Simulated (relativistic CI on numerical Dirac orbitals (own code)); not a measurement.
# Radial parameters of Es XIV

Computed by Dirac-Coulomb-Breit CI, KLI orbitals optimised for each configuration, model QED (radiative potential, 1s self-energy scaled to tabulated hydrogen-like ionisation energies), unscaled Slater integrals (own radial code, finite nucleus).

Slater integrals F^k, G^k are unscaled and averaged over j, outside the closed core [Xe] 4f14 5d10; ζ comes from projecting the Hamiltonian with its Breit term on Σ l·s of the shell.

- 5f⁴6s²6p²: F^2(5f,5f) = 115410, F^4(5f,5f) = 77534, F^6(5f,5f) = 57805, ζ(5f) = 5507.3, F^2(6p,6p) = 84242, F^2(5f,6p) = 77811, G^2(5f,6p) = 40507, G^4(5f,6p) = 32625, ζ(6p) = 133590 cm⁻¹; <r>(5f) = 0.8884, <r^2>(5f) = 0.9035, <r>(6p) = 1.277, <r^2>(6p) = 1.811 (bohr units).
- 5f³6s6p⁴: F^2(5f,5f) = 116770, F^4(5f,5f) = 78531, F^6(5f,5f) = 58590, ζ(5f) = 5887.7, G^3(5f,6s) = 51660, F^2(6p,6p) = 84756, F^2(5f,6p) = 78149, G^2(5f,6p) = 40042, G^4(5f,6p) = 32373, G^1(6s,6p) = 104060, ζ(6p) = 134730 cm⁻¹; <r>(5f) = 0.878, <r^2>(5f) = 0.8821, <r>(6s) = 1.12, <r^2>(6s) = 1.39, <r>(6p) = 1.268, <r^2>(6p) = 1.787 (bohr units).

Averages of the first 2 configurations, taken without configuration mixing, which lowers the lowest level and can move excited configurations by several eV; other configurations of the list can lie among them:

```json
{"Configuration": "5f⁴6s²6p²", "Parity": "even", "States": "15015", "Average energy above the lowest level (eV)": "43.2"}
{"Configuration": "5f³6s6p⁴", "Parity": "odd", "States": "10920", "Average energy above the lowest level (eV)": "96.6"}
```

Run time: the calculation behind this took 1.9 s of wall time on one thread (processor not recorded).
